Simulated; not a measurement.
The bohrium ion Bh3+ is in [Rn] 5f14 6d4. Method: non-relativistic Kohn-Sham, PBE, spin-polarised, spherical densities, point nucleus; computed with a radial shooting solver on a logarithmic mesh with Libxc functionals. Open shells are filled with parallel spins first. One electron is removed from 6d, 6s, 5f, 6p in turn, with full relaxation. Which removal costs least, and what does each cost?

Answer. 6d 39.110 eV; 6p 70.192 eV; 5f 88.712 eV; 6s 92.496 eV. The 6d electron leaves first.

Time and hardware: 5 timed runs behind this took 0.56 to 0.58 s of wall time each (median 0.58 s), on one thread (processor not recorded).
